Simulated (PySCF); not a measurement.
# How methods differ on the ionisation energy of Fm⁹⁰⁺

Fm⁹⁰⁺ [Ne] → Fm⁹¹⁺ [He] 2s2 2p5 [2p1/2^2 2p3/2^3, M_J = 3/2], as a difference of total energies. Computed with PySCF 2.14 in an uncontracted even-tempered set (16 s from 94 bohr⁻², ratio 2.4; 14 p from 120 bohr⁻², ratio 2.4; 5 d from 410 bohr⁻², ratio 2.6; 4 f from 620 bohr⁻², ratio 2.6), with the two-component X2C-1e Hamiltonian. Correlated levels: nothing frozen; the 26 highest virtual spinors dropped. "Screened" scales the spin-orbit matrix elements by Boettger's factors to mimic the two-electron term; Breit and QED terms are absent.

```tsv
method	ionisation energy (eV)
GHF (spin-free)	31866.0
GMP2 (spin-free)	31867.9
GHF (screened spin-orbit)	30385.4
GMP2 (screened spin-orbit)	30387.2
```

For this ion Breit and QED terms and the two-electron picture change, all absent here, outweigh the correlation shift from GHF to GMP2.

The spin-free rows lack the spin-orbit shift.

For comparison: 30300 ± 300 eV (theoretical estimate listed by NIST; NIST Atomic Spectra Database, ionization energies).
